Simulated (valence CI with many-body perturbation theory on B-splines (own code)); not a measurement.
Results of a calculation; reference values are marked as such.
**Ts36+: magnetic and hyperfine properties of the levels**

Level of theory: valence CI with perturbative core correlation (CI+MBPT): three valence electrons over a frozen Dirac-Fock core [Xe] 4f14 5d10, a basis of 8 s, 8 p, 9 d, 9 f, 6 g, 3 h, 2 i functions for each j, with the one-electron correlation potential Σ1, the two-electron term Σ2, the three-electron term Σ3, Breit, model QED; selected CI, second order for the rest (own B-spline code, finite nucleus).

No measured spectrum was set against this ion. As an estimate, large intervals hold to a few tenths of a per cent, small ones and those within an open d or f shell to about a per cent. The start configuration was taken from a lighter ion of the sequence.

A/g_I is the dipole constant over the nuclear g factor μ/I (μ in nuclear magnetons, uniformly magnetised nucleus), B/Q the quadrupole constant per barn. Both hold the static response of the core; the bare values leave it out. Large factors of s and p1/2 electrons are usually good to 5 to 10 %; those of open d and f shells near neutrality can be off by tens of per cent, and small factors of p3/2, d and f electrons come from cancelling terms and can be off by a factor of two or in sign, in half-filled shells by more. B is blank for J = 1/2, where it vanishes, and for nearly pure S terms. Energies count from the lowest level.

Levels are named by their leading jj configuration (3d3/2^4 stands for four electrons in 3d with j = 3/2), which in mixed levels can hold well under half, so a name can repeat and another be missing. Letters in brackets count levels of one name in rising energy.

```tsv
Level	E (cm⁻¹)	g	A/g_I (MHz)	A/g_I bare	B/Q (MHz/b)	B/Q bare
(5f5/2^3) J=9/2	0	0.818	8270	7910	945	799
(5f5/2^3) J=3/2	29640	0.809	8210	7720	-485	-432
(5f5/2^3) J=5/2	49900	0.808	8510	7950	645	515
(5f5/2^2 5f7/2) J=11/2 [a]	89760	0.980	5220	6050	3450	2360
(5f5/2^2 5f7/2) J=9/2 [a]	105830	0.995	4920	6140	-3120	-2420
(5f5/2^2 5f7/2) J=5/2 [a]	116400	0.999	4860	5690	-6630	-5010
(5f5/2^2 5f7/2) J=3/2 [a]	117100	1.257	-65.7	3150	-3730	-3040
(5f5/2^2 5f7/2) J=13/2	117930	1.001	4810	6040	11500	8250
(5f5/2^2 5f7/2) J=7/2 [a]	119050	0.986	5110	6200	-7500	-5590
(5f5/2^2 5f7/2) J=7/2 [b]	132120	1.071	3520	4840	3510	2240
(5f5/2^2 5f7/2) J=15/2	132900	1.016	4470	5960	19700	14100
(5f5/2^2 5f7/2) J=5/2 [b]	140270	1.090	3170	5100	7410	5640
(5f5/2^2 5f7/2) J=1/2	140980	0.225	19200	16600		
(5f5/2^2 5f7/2) J=3/2 [b]	141110	1.048	4010	5810	2380	2000
(5f5/2^2 5f7/2) J=11/2 [b]	143700	1.036	4100	5480	7920	5260
(5f5/2^2 5f7/2) J=9/2 [b]	154920	1.065	3580	5170	8640	5990
(5f5/2 5f7/2^2) J=13/2 [a]	192560	1.054	3880	4990	7530	5330
(5f5/2^2 5f7/2) J=7/2 [c]	199500	1.221	620	3660	16900	12100
(5f5/2 5f7/2^2) J=9/2 [a]	208290	1.073	3480	5170	-5070	-3610
(5f5/2 5f7/2^2) J=15/2	213500	1.078	3360	4940	14000	9830
(5f5/2 5f7/2^2) J=7/2 [a]	213790	1.074	3460	4830	-6670	-4870
(5f5/2 5f7/2^2) J=11/2 [a]	213990	1.099	2990	4450	1570	718
(5f5/2 5f7/2^2) J=3/2 [a]	217110	1.286	-481	1900	-1490	-912
(5f5/2 5f7/2^2) J=5/2 [a]	227300	1.175	1690	3860	-7890	-5870
(5f5/2 5f7/2^2) J=9/2 [b]	227630	1.105	2940	4230	5170	3630
(5f5/2^2 6s) J=7/2	229670	0.707	-351000	-335000	8850	6900
(5f5/2 5f7/2^2) J=1/2	234590	0.430	16600	14100		
(5f5/2 5f7/2^2) J=11/2 [b]	236320	1.085	3220	5060	2410	1650
(5f5/2 5f7/2^2) J=13/2 [b]	239380	1.052	3890	5340	9620	7220
(5f5/2^2 6s) J=9/2	240580	0.982	355000	340000	9350	7320
(5f5/2 5f7/2^2) J=3/2 [b]	243520	1.003	4700	5740	6790	4740
(5f5/2 5f7/2^2) J=17/2	243910	1.055	3800	5170	25800	18700
(5f5/2 5f7/2^2) J=5/2 [b]	248960	0.975	5340	6640	-818	-359
(5f5/2^2 6s) J=3/2	249200	0.534	-637000	-608000	-4010	-3080
(5f5/2^2 6s) J=5/2	257030	1.061	636000	608000	-5890	-4530
(5f5/2 5f7/2^2) J=7/2 [b]	257420	1.171	1790	2730	17800	13000
(5f5/2 5f7/2^2) J=9/2 [c]	268670	1.070	3530	5380	4280	3350
(5f5/2 5f7/2^2) J=7/2 [c]	278730	1.052	3740	5710	5060	3720
(5f7/2^3) J=15/2	303190	1.102	2990	4210	11500	8260
(5f5/2^2 6s) J=1/2	303600	2.188	3160000	3020000
```

The run behind this took 2.7 min on one thread of Arm Neoverse V1. The host was shared with other jobs, which can slow a run.
